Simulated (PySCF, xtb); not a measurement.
B(H)(Cl)2(OH2) (BCl₂H₃O), SMILES ClBCl.O (of its parts, which are bonded in the computed structure), neutral, multiplicity 1.

Harmonic wavenumbers (cm⁻¹) from GFN2-xTB (xtb) at its own minimum, in rising order: 165, 208, 244, 337, 453, 508, 586, 795, 814, 945, 986, 1396, 2599, 3358, 3364.

### Question
What does PBE-D3(BJ)/def2-SVP in PySCF give at its own minimum? (Estimate from the structure and the level; the computed values follow.)

### Answer
218, 227, 253, 347, 538, 610, 631, 798, 877, 995, 1060, 1533, 2597, 3496, 3579. Paired by order, the mean absolute difference is 67 cm⁻¹ and the zero-point energies are 24.0 and 25.4 kcal/mol.
